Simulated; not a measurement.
**Molecular dynamics of CH$_{6}$BFO**

Input file:

```yaml
crystal:
  periodic: [false, false, false]
  atoms:
    - { symbol: B, position_ang: [0.025272, 0.121204, 0.076696] }
    - { symbol: O, position_ang: [0.177272, 0.004789, 1.585196] }
    - { symbol: H, position_ang: [-0.61989, -0.405263, 1.968922] }
    - { symbol: C, position_ang: [1.372355, 0.008263, -0.726333] }
    - { symbol: H, position_ang: [1.655562, -1.063019, -0.81517] }
    - { symbol: H, position_ang: [1.2717, 0.399021, -1.759285] }
    - { symbol: H, position_ang: [2.21386, 0.534552, -0.230692] }
    - { symbol: H, position_ang: [-1.032073, -0.326618, -0.336467] }
    - { symbol: F, position_ang: [-0.282445, 1.792032, 0.383185] }
    - { symbol: H, position_ang: [-0.093412, 1.257139, 1.341249] }
basis:
  gaussian: { orbitals: def2-SVP }
hamiltonian:
  xc: pbe
md:
  timestep: 0.5
  n_steps: 200
  ensemble: nve
  temperature: 300.0
  initial_velocities: maxwell_boltzmann
  seed: 9873
```

Run as:

```bash
$ dft run input.yaml --threads 2 --pin off --max-ram 3072MiB --backend cpu --events-out ev --progress --plain --runs-dir out
```

It starts at the highest image of a converged band, a first-order saddle point between two minima.

Output, in part (one step line in 7, the closing report, with atoms numbered from 0):

```
md step     0: t =     0.00 fs  T =   300.0 K  F+E_penalty+E_count = -6563.46657736 eV  E_kin = 0.310224 eV  conserved = -6563.15635336 eV  (25 SCF iters)
md step     7: t =     3.50 fs  T =   194.8 K  F+E_penalty+E_count = -6563.35738410 eV  E_kin = 0.201479 eV  conserved = -6563.15590470 eV  (31 SCF iters)
md step    14: t =     7.00 fs  T =    99.2 K  F+E_penalty+E_count = -6563.25824812 eV  E_kin = 0.102550 eV  conserved = -6563.15569822 eV  (30 SCF iters)
md step    21: t =    10.50 fs  T =   165.6 K  F+E_penalty+E_count = -6563.32722581 eV  E_kin = 0.171226 eV  conserved = -6563.15599965 eV  (30 SCF iters)
md step    28: t =    14.00 fs  T =   219.3 K  F+E_penalty+E_count = -6563.38287295 eV  E_kin = 0.226736 eV  conserved = -6563.15613686 eV  (30 SCF iters)
md step    35: t =    17.50 fs  T =   153.0 K  F+E_penalty+E_count = -6563.31409138 eV  E_kin = 0.158227 eV  conserved = -6563.15586428 eV  (27 SCF iters)
md step    42: t =    21.00 fs  T =   137.2 K  F+E_penalty+E_count = -6563.29782735 eV  E_kin = 0.141918 eV  conserved = -6563.15590969 eV  (29 SCF iters)
md step    49: t =    24.50 fs  T =   187.5 K  F+E_penalty+E_count = -6563.34977549 eV  E_kin = 0.193843 eV  conserved = -6563.15593256 eV  (30 SCF iters)
md step    56: t =    28.00 fs  T =   218.6 K  F+E_penalty+E_count = -6563.38225122 eV  E_kin = 0.226032 eV  conserved = -6563.15621928 eV  (30 SCF iters)
md step    63: t =    31.50 fs  T =   171.9 K  F+E_penalty+E_count = -6563.33355680 eV  E_kin = 0.177740 eV  conserved = -6563.15581711 eV  (29 SCF iters)
md step    70: t =    35.00 fs  T =   204.5 K  F+E_penalty+E_count = -6563.36727745 eV  E_kin = 0.211438 eV  conserved = -6563.15583897 eV  (29 SCF iters)
md step    77: t =    38.50 fs  T =   296.1 K  F+E_penalty+E_count = -6563.46249923 eV  E_kin = 0.306238 eV  conserved = -6563.15626153 eV  (29 SCF iters)
md step    84: t =    42.00 fs  T =   312.8 K  F+E_penalty+E_count = -6563.47935869 eV  E_kin = 0.323434 eV  conserved = -6563.15592421 eV  (30 SCF iters)
md step    91: t =    45.50 fs  T =   336.1 K  F+E_penalty+E_count = -6563.50351706 eV  E_kin = 0.347574 eV  conserved = -6563.15594323 eV  (29 SCF iters)
md step    98: t =    49.00 fs  T =   369.3 K  F+E_penalty+E_count = -6563.53798129 eV  E_kin = 0.381855 eV  conserved = -6563.15612636 eV  (29 SCF iters)
md step   105: t =    52.50 fs  T =   400.4 K  F+E_penalty+E_count = -6563.57008804 eV  E_kin = 0.414025 eV  conserved = -6563.15606279 eV  (29 SCF iters)
md step   112: t =    56.00 fs  T =   421.1 K  F+E_penalty+E_count = -6563.59117615 eV  E_kin = 0.435435 eV  conserved = -6563.15574117 eV  (29 SCF iters)
md step   119: t =    59.50 fs  T =   492.9 K  F+E_penalty+E_count = -6563.66595326 eV  E_kin = 0.509723 eV  conserved = -6563.15623064 eV  (28 SCF iters)
md step   126: t =    63.00 fs  T =   483.6 K  F+E_penalty+E_count = -6563.65615501 eV  E_kin = 0.500062 eV  conserved = -6563.15609252 eV  (29 SCF iters)
md step   133: t =    66.50 fs  T =   470.6 K  F+E_penalty+E_count = -6563.64295246 eV  E_kin = 0.486636 eV  conserved = -6563.15631671 eV  (28 SCF iters)
md step   140: t =    70.00 fs  T =   446.4 K  F+E_penalty+E_count = -6563.61726165 eV  E_kin = 0.461582 eV  conserved = -6563.15567976 eV  (28 SCF iters)
md step   147: t =    73.50 fs  T =   519.4 K  F+E_penalty+E_count = -6563.69327139 eV  E_kin = 0.537108 eV  conserved = -6563.15616370 eV  (29 SCF iters)
md step   154: t =    77.00 fs  T =   478.3 K  F+E_penalty+E_count = -6563.65057002 eV  E_kin = 0.494572 eV  conserved = -6563.15599799 eV  (29 SCF iters)
md step   161: t =    80.50 fs  T =   446.8 K  F+E_penalty+E_count = -6563.61820742 eV  E_kin = 0.462041 eV  conserved = -6563.15616677 eV  (29 SCF iters)
md step   168: t =    84.00 fs  T =   447.9 K  F+E_penalty+E_count = -6563.61925025 eV  E_kin = 0.463177 eV  conserved = -6563.15607367 eV  (29 SCF iters)
md step   175: t =    87.50 fs  T =   465.6 K  F+E_penalty+E_count = -6563.63756816 eV  E_kin = 0.481476 eV  conserved = -6563.15609230 eV  (29 SCF iters)
md step   182: t =    91.00 fs  T =   419.7 K  F+E_penalty+E_count = -6563.58987459 eV  E_kin = 0.434030 eV  conserved = -6563.15584450 eV  (29 SCF iters)
md step   189: t =    94.50 fs  T =   385.5 K  F+E_penalty+E_count = -6563.55461991 eV  E_kin = 0.398619 eV  conserved = -6563.15600082 eV  (29 SCF iters)
md step   196: t =    98.00 fs  T =   415.5 K  F+E_penalty+E_count = -6563.58594357 eV  E_kin = 0.429699 eV  conserved = -6563.15624422 eV  (28 SCF iters)
md step   200: t =   100.00 fs  T =   441.3 K  F+E_penalty+E_count = -6563.61251539 eV  E_kin = 0.456332 eV  conserved = -6563.15618344 eV  (26 SCF iters)
Total energy: -6563.61254540 eV, -241.2083120669 hartree
Atom 0 at     0.208565    -0.714913     0.163351 Å, force    -0.340730    -0.367475    -0.683608 eV/Å
Atom 1 at     0.182055    -0.325752     1.453544 Å, force     0.049315     0.634284     1.113517 eV/Å
Atom 2 at    -0.535315    -0.720052     1.979106 Å, force    -0.076234    -0.016253    -0.074097 eV/Å
Atom 3 at     1.372054    -0.187632    -0.720076 Å, force     0.545533    -0.110088    -0.624194 eV/Å
Atom 4 at     2.340861    -0.510758    -0.282064 Å, force     0.044023     0.104668     0.221095 eV/Å
Atom 5 at     1.397390    -0.602259    -1.756433 Å, force    -0.247091     0.317675     0.185232 eV/Å
Atom 6 at     1.397624     0.928553    -0.743201 Å, force    -0.071459    -0.182014    -0.056896 eV/Å
Atom 7 at    -0.689969    -1.448753    -0.213601 Å, force    -0.016379    -0.126665    -0.153884 eV/Å
Atom 8 at    -0.404038     2.713723     0.455751 Å, force    -0.128516     0.733968    -0.577813 eV/Å
Atom 9 at    -0.261119     1.924663     0.902777 Å, force     0.241537    -0.988099     0.650647 eV/Å
Dipole moment:    -0.069736    -0.442056     0.299409 e Å
```

All steps were run. The conserved energy stayed within 0.077 meV per atom of its start (net change 0.017 meV per atom), so the integration is sound. The kinetic energy rose, since the run started high on the potential surface and went downhill. It ends in pieces (CH5BO + FH), so much of that is their flight and rotation, not heat. A run of 0.1 ps of so small a system gives no equilibrium averages. The orbitals stay closed-shell, which can raise the energy where a bond breaks towards radicals; this wasn't checked here.

Between its relaxed ends the band would form B1–F9, O2–H10 and break F9–H10. These pairs go: B1–F9 1.73 → 3.50 Å, O2–H10 1.30 → 2.36 Å, F9–H10 1.11 → 0.92 Å. In the last frame they stand as before the step (other bonds may differ from the relaxed reactants and products). It ends as CH5BO + FH. Pairs count as bonded within 1.25 times the sum of covalent radii (0.12 Å more for H–H).

Last frame:

```xyz
10
Properties=species:S:1:pos:R:3
B 0.209 -0.715 0.163
O 0.182 -0.326 1.454
H -0.535 -0.720 1.979
C 1.372 -0.188 -0.720
H 2.341 -0.511 -0.282
H 1.397 -0.602 -1.756
H 1.398 0.929 -0.743
H -0.690 -1.449 -0.214
F -0.404 2.714 0.456
H -0.261 1.925 0.903
```

The run took 4.4 min on 2 threads of Intel(R) Xeon(R) Platinum 8259CL CPU @ 2.50GHz (Skylake/Cascade Lake), with other jobs on the host, peak memory 0.13 GiB.
